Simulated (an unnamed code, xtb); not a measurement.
## Isomers of C4H7Ga in order of energy

4 gas-phase structures of C4H7Ga, from a drawn sample of its isomers (lower ones may exist). Each was relaxed with GFN2-xTB:

A. a singlet given by its coordinates
B. `C#[C][Ga]([CH3])[CH3]`, a singlet
C. `CCC#[C][GaH2]`, a singlet
D. `C#[C][GaH][CH2]C`, a singlet

A (Å):

```xyz
12

C    -0.0774   -0.5428    0.4058
C    -1.0125   -1.6445   -0.1820
C    -1.8814   -0.5620   -0.8276
C    -1.1358    0.5151   -0.0356
Ga   -0.0764   -0.6833    2.5589
H    -1.5580   -2.2048    0.5960
H     0.8068   -0.4483   -0.2389
H    -0.5600   -2.3639   -0.8660
H    -1.7183   -0.4794   -1.9021
H    -2.9552   -0.6356   -0.6440
H    -1.7348    0.8996    0.8074
H    -0.7735    1.3672   -0.6129
```

Close contacts (Å): C1–C2 1.56, C1–C4 1.56, C1–Ga5 2.16, C2–C3 1.53, C3–C4 1.53, C1–H7 1.10, C2–H6 1.10, C2–H8 1.09, C3–H9 1.09, C3–H10 1.09, C4–H11 1.10, C4–H12 1.09.

Problem. Which do you expect lowest at r2SCAN-D4/def2-SVP, and how would the others follow?

Solution. Calculated order at r2SCAN-D4/def2-SVP: A (0.0), B (9.7), C (29.5), D (52.7) kJ/mol. CCSD(T)/def2-SVP + ΔMP2/def2-TZVPP after further relaxation puts B lowest instead.

Energies above the lowest of each column, in kJ/mol; the last columns are at B3LYP-D3(BJ)/def2-SVP geometries (a dash: not run or not comparable):

```tsv
structure	GFN2-xTB	HF/STO-3G	r2SCAN-D4/def2-SVP	B3LYP-D3(BJ)/def2-SVP	CCSD(T)/def2-SVP + ΔMP2/def2-TZVPP
A	0.0	32.8	0.0	0.0	26.5
B	199.2	0.0	9.7	30.0	0.0
C	133.0	1.4	29.5	53.5	51.0
D	195.5	43.6	52.7	68.3	–
```

CCSD(T)/def2-SVP + ΔMP2/def2-TZVPP puts B lowest of those it was run on; GFN2-xTB picks A, r2SCAN-D4/def2-SVP picks A, B3LYP-D3(BJ)/def2-SVP picks A. CCSD(T)/def2-SVP + ΔMP2/def2-TZVPP orders those it was run on as B (0.0), A (26.5), C (51.0) kJ/mol. Some further structures that were screened fall inside this span and aren't listed. Flexible structures stand in one conformer each, not always the lowest. Frequencies (GFN2-xTB) were run for A, B, C alone. The ΔMP2 step shifts differences by up to 30.6 kJ/mol, which makes them less sure. ΔMP2 is the change of the MP2 energy from the smaller to the larger basis.

Over these structures GFN2-xTB departs from r2SCAN-D4/def2-SVP by 57.2 kJ/mol on average once a common shift is removed. The r2SCAN-D4/def2-SVP energy: about 2 s on a shared host (unnamed code).

Hardware used for the timed runs behind this: 2 threads of Intel Xeon at 2.7 GHz. The machines were shared, and the unnamed code was a development build.
